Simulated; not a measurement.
Two isomers of C3H5AlO: A = `C=[C]1O[CH2][AlH]1`, B = `C[C]1=[C](O)[AlH]1`.

Isolated molecules relaxed with PBE0-D4/def2-TZVP; ΔE leaves out vibrations. CCSD(T)/CBS is the MP2 limit (def2-TZVPP, def2-QZVPP) plus CCSD(T) − MP2 in def2-TZVPP, frozen cores. DFT in def2-TZVPP. Each species was taken in one conformer, which may not be the lowest. Close contacts that the SMILES don't draw, and that count in the energies: Al···O 2.41 Å in `C=[C]1O[CH2][AlH]1`.

A:

```xyz
10

C    -1.5818    0.2908   -1.2174
C    -0.5783    0.0620   -0.3728
O     0.6924    0.5690   -0.5979
C     1.5639    0.1537    0.4868
Al    0.0134   -0.7805    1.2744
H    -2.5594   -0.1217   -1.0074
H    -1.4569    0.8822   -2.1195
H     1.9749    1.0397    0.9799
H     2.3987   -0.4240    0.0789
H    -0.4670   -1.6711    2.4950
```

B:

Z-matrix (Å, degrees):
```
C
C 1 1.489
H 1 1.093 2 110.8
H 1 1.097 2 113.8 3 -121.0
H 1 1.094 2 110.7 3 118.1
C 2 1.377 1 130.1 3 123.9
Al 2 1.857 1 161.9 3 -56.2
O 6 1.341 2 130.4 1 -0.1
H 7 1.574 2 158.8 1 0.2
H 8 0.967 6 109.5 2 0.1
```

Problem. Which is lower in electronic energy at CCSD(T)/CBS, and by how much? (Best estimate.)

Solution. The calculation gave: B, by 3.3 kcal/mol.

Problem. Give E(B) − E(A) in kcal/mol with CCSD(T)/def2-TZVPP, PBE0-D4, LDA (SPW92), ωB97M-V, CCSD(T)/def2-SVP, PBE-D4, CCSD/def2-TZVPP. (An estimate is asked.)

Solution. The calculation gave: CCSD(T)/def2-TZVPP -3.1, PBE0-D4 -4.0, LDA (SPW92) -3.8, ωB97M-V -2.6, CCSD(T)/def2-SVP -5.0, PBE-D4 -3.0, CCSD/def2-TZVPP -3.1. None reverses the order clearly.

Problem. Does the order hold for the free energy at 298.15 K (harmonic terms from PBE0-D4)? (An estimate is asked.)

Solution. The program gave: Yes: G(B) − G(A) = -3.8 kcal/mol, for one conformer each. Modes under 60 cm⁻¹, often nearly free rotors, make the harmonic entropy too high.

Largest T1 diagnostic: 0.014.

Leaving LDA and LC-ωPBE aside and taking each functional with its dispersion term where it has one, the values, not all of them listed here, spread over 4.8 kcal/mol, from PBE-QIDH to BLYP-D4. LDA lies −0.8 kcal/mol from PBE without D4. From BLYP to BHLYP (50 % exact exchange), in def2-TZVPP and without D4, E(B) − E(A) moves by −1.8 kcal/mol.

Wall-clock times of runs on species here (10 atoms): BLYP-D4/def2-TZVPP single point (2 runs), 3.6 s each; PBE-D4/def2-TZVPP single point (2 runs), 4.4 s each; CCSD(T)/def2-SVP single point (2 runs), 6.5 to 7 s each; wB97M-V/def2-TZVPP single point (2 runs), 20 s each; PBE0-D4/def2-TZVP relaxation (2 runs), 38 s to 2.2 min each; CCSD(T)/def2-TZVPP single point (2 runs), 9.8 to 11 min each. They ran on 2 threads of Arm Neoverse V1. The hosts were shared with other jobs. The program was a development build.
